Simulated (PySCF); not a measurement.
# Structure from NMR data

The spectra below were simulated for a compound C$_{5}$H$_{7}$ClN$_{2}$Si.

$^{1}$H NMR (500 MHz, computed): δ 8.78 (m, 2H), 8.62 (m, 2H), 2.09 (s, 3H).

$^{13}$C{$^{1}$H} NMR (computed): δ 174.4 (CH2, 2C), 113.0 (C), 81.9 (C), 5.6 (CH3).

Calculated, not measured (PySCF): PBE0/pcSseg-1 with gauge-including orbitals, GFN2-xTB geometry. Relativity neglected, equivalent nuclei averaged, one conformer, in vacuum.

Shifts are taken against calculated references (same method and geometry level): $^{1}$H, $^{13}$C against TMS.

Q: Which candidate is it?
A. C=N[Si](Cl)(C#CC)N=C
B. ClC[SiH2]c1cnccn1
C. Cc1cnnc([SiH3])c1Cl
D. ClC[SiH2]c1ncccn1
E. C=Cc1cc(Cl)n([SiH3])n1

A: A. 

1. Rings plus π bonds: 4 (no ring in the answer).
2. 4 carbon signals for 5 carbons: some carbons are equivalent by symmetry or fast rotation.
3. Carbon types of the structure: 2 × C, 2 × CH2, 1 × CH3, which accounts for all hydrogens.
4. δC 174.4: C=N carbon.
5. δC 113.0, 81.9: alkyne carbon.
6. δC 5.6: propargylic methyl carbon; saturated and bonded to C and H only.
7. δH 8.78, 8.62: hydrogen on a C=N carbon.
8. δH 2.09: hydrogen on a propargylic methyl carbon.

The others: ClC[SiH2]c1cnccn1 would give 5 carbon signals, not 4; C=Cc1cc(Cl)n([SiH3])n1 would give 5 carbon signals, not 4; ClC[SiH2]c1ncccn1 would give 4 signals for carbon-bound and other non-exchanging H, not 3; Cc1cnnc([SiH3])c1Cl would give 5 carbon signals, not 4.

Shifts are as computed. Against solution values, carbons near 30 ppm lie about +3 ppm off and those near 130 ppm about +5 ppm. Of 1309 compounds with measured shifts, 239 miss one by over three times the rms of a fit or turn the order of signals round; such compounds aren't used in these exercises. Multiplicities follow the n + 1 count of equivalent neighbours, as no J values were calculated; m marks all less simple cases, F and P coupling included.

Time and hardware: 5 timed runs behind this (PBE0/pcSseg-1 NMR shielding; inputs of 16 atoms) needed 65 to 94 s of wall time each (median 71 s), on one thread of Arm Neoverse N1 or Intel Xeon at 2.5 GHz. The hosts were shared, so the times are rough.
